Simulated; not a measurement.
Reactions of `O[Si](O)(Cl)[GeH2][Cl]`.

Gas-phase electronic energies from the program, PBE0-D4/def2-TZVP geometries. CCSD(T)/CBS adds triple-zeta CCSD(T) − MP2 to the extrapolated MP2 energy (def2 sets, frozen cores). This one scheme is used for every species, atoms too. Functionals use def2-TZVPP. Open shells (•) are unrestricted, without spin–orbit coupling. Spin–orbit coupling would lower the free atoms: a little for Cl, O, Si; clearly for Ge. For Ge outer-core shells are correlated without core-valence functions, so the limit isn't a true one: a few kJ/mol of doubt a bond, and 10 to 20 or more in all where bonds break to atoms. Scalar relativity is left out up to krypton. Each species was taken in one conformer, which may not be the lowest.

```
                                                                                                  reaction  HF/CBS(def2) (eV)  B2PLYP (eV)  ωB97X-V (eV)  CCSD(T)/CBS(def2) (eV)
`O[Si](O)(Cl)[GeH2][Cl]` + `F[Si](F)(Cl)N[SiH2]Cl` → `F[Si](F)(Cl)[NH][GeH2][Cl]` + `O[Si](O)(Cl)[SiH2]Cl`               0.66         0.66          0.61                    0.64
                                                    `O[Si](O)(Cl)[GeH2][Cl]` → `[GeH2]` + `O[Si](O)(Cl)Cl`               1.25         1.49          1.65                    1.57
                 `O[Si](O)(Cl)[GeH2][Cl]` + `C=C[SiH](O)Cl` → `O[SiH](Cl)/C=C\[Si](O)(O)Cl` + `[Cl][GeH3]`               0.03        -0.02         -0.06                   -0.05
                                          `O[Si](O)(Cl)[GeH2][Cl]` + HCl → `O[Si](O)(Cl)Cl` + `[Cl][GeH3]`              -1.13        -0.94         -0.92                   -0.89
                                 `O[Si](O)(Cl)[GeH2][Cl]` + `FCCl` → `O[Si](O)(Cl)Cl` + `F[CH2][GeH2][Cl]`              -1.31        -1.20         -1.17                   -1.21
                      `O[Si](O)(Cl)[GeH2][Cl]` + dichlorosilane → `O[Si](O)(Cl)[SiH](Cl)Cl` + `[Cl][GeH3]`               0.22         0.22          0.18                    0.21
                                           `O[Si](O)(Cl)[GeH2][Cl]` + H–F → `O[Si](O)(F)Cl` + `[Cl][GeH3]`              -1.88        -1.53         -1.47                   -1.42
                                                `O[Si](O)(Cl)[GeH2][Cl]` → 2 Cl• + Ge• + 4 H• + 2 O• + Si•              25.29        34.95         35.83                   35.87
                          `O[Si](O)(Cl)[GeH2][Cl]` + `F[SiH2]Cl` → `O[Si](O)(Cl)[SiH](F)Cl` + `[Cl][GeH3]`               0.26         0.28          0.25                    0.29
                   `O[Si](O)(Cl)[GeH2][Cl]` + `CS[SiH](F)Cl` → `C[S][GeH2][Cl]` + `O[Si](O)(Cl)[SiH](F)Cl`               0.35         0.40          0.40                    0.42
```

Largest T1 diagnostic: 0.012, for `[GeH2]`.

Wall times of runs on species here (2 to 15 atoms): PBE0-D4/def2-TZVPP single point (20 runs), 0.15 to 13 s each on 2 to 4 threads, plus one NVIDIA H100 GPU for 7 of the runs; wB97X-V/def2-TZVPP single point (20 runs), 0.4 to 19 s each on 2 to 4 threads, plus one NVIDIA H100 GPU for 7 of the runs; CCSD(T)/def2-TZVPP single point (20 runs), 0.25 s to 2.6 min each on 2 to 4 threads, plus one NVIDIA H100 GPU for 8 of the runs; PBE0-D4/def2-TZVP relaxation (19 runs), 0.65 to 61 s each on 2 to 4 threads, plus one NVIDIA H100 GPU for 8 of the runs; PBE0-D4/def2-TZVP vibrational analysis (13 runs), 1.2 s to 3.6 min each on 2 to 4 threads, plus one NVIDIA H100 GPU for 2 of the runs. They ran on various AMD EPYC and Arm Neoverse processors (where recorded). Some hosts and some GPUs were shared, and the program was a development build.
